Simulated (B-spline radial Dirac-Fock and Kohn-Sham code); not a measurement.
# Photoionisation of seaborgium ions at Cr Kα (5414.7 eV)

Model: Dirac-Hartree-Slater photoionisation with all multipoles and Dirac-Fock thresholds. Program: a radial atomic solver. Cross sections in kb; a dash marks an empty subshell or a threshold above the photon energy.

```csv
ion,configuration,total,3d5/2,5s,5d3/2,5d5/2,7s
Sg,[Rn] 5f14 6d4 7s2,305.0,166,1.75,5.06,6.65,0.0464
Sg⁴⁺,[Rn] 5f14 6d2,303.5,164,1.75,5.07,6.65,–
Sg⁶⁺,[Rn] 5f14,306.4,167,1.75,5.06,6.65,–
```

Values without a named source are computed, but for edge energies of neutral atoms, which are taken from tables.
